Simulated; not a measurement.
Reactions of C₂H₈Sn (`[CH3][SnH2][CH3]`).

Computed with an electronic-structure code on PBE0-D4/def2-TZVP structures; ΔE is electronic, products minus reactants. CCSD(T)/CBS is the MP2 limit (def2-TZVPP, def2-QZVPP) plus CCSD(T) − MP2 in def2-TZVPP, frozen cores. This one scheme is used for every species. Elements past krypton have def2 core potentials. For Ge, Se, Sn outer-core shells are correlated without core-valence functions, which leaves a few kJ/mol of doubt a bond. Scalar relativity is left out up to krypton. One conformer a species, not always the lowest.

(1) Order these by ΔE at CCSD(T)/CBS, lowest first. (Estimate.)
A. `[CH3][SnH2][CH3]` + `C[SiH3]` → `C[SiH2][SnH2][CH3]` + CH₄
B. `[CH3][SnH2][CH3]` + `NC[SeH]` → `C[Se]CN` + `[CH3][SnH3]`
C. `[CH3][SnH2][CH3]` + `F[SiH3]` → `[CH3][SnH2][SiH2]F` + CH₄
D. `[CH3][SnH2][CH3]` + `CB(N)S` → `CCB(N)S` + `[CH3][SnH3]`
E. `[CH3][SnH2][CH3]` + `[OH][Ge][OH]` → `C[O][Ge][OH]` + `[CH3][SnH3]`
F. `[CH3][SnH2][CH3]` + `CCOBCl` → `CC[O][SnH2][CH3]` + `CBCl`

Largest T1 diagnostic: 0.015, for `C[O][Ge][OH]`.

Results:

(1) A (-46.5 kJ/mol), C (-36.9 kJ/mol), B (+17.2 kJ/mol), D (+36.5 kJ/mol), E (+79.1 kJ/mol), F (+95.6 kJ/mol).

Wall times of runs on species here: PBE0-D4/def2-TZVP vibrational analysis (11 runs), 1.7 s to 3.4 min each. They ran on 2 to 4 threads of various Arm Neoverse and Intel Xeon processors (where recorded). Some shared hosts; development build.
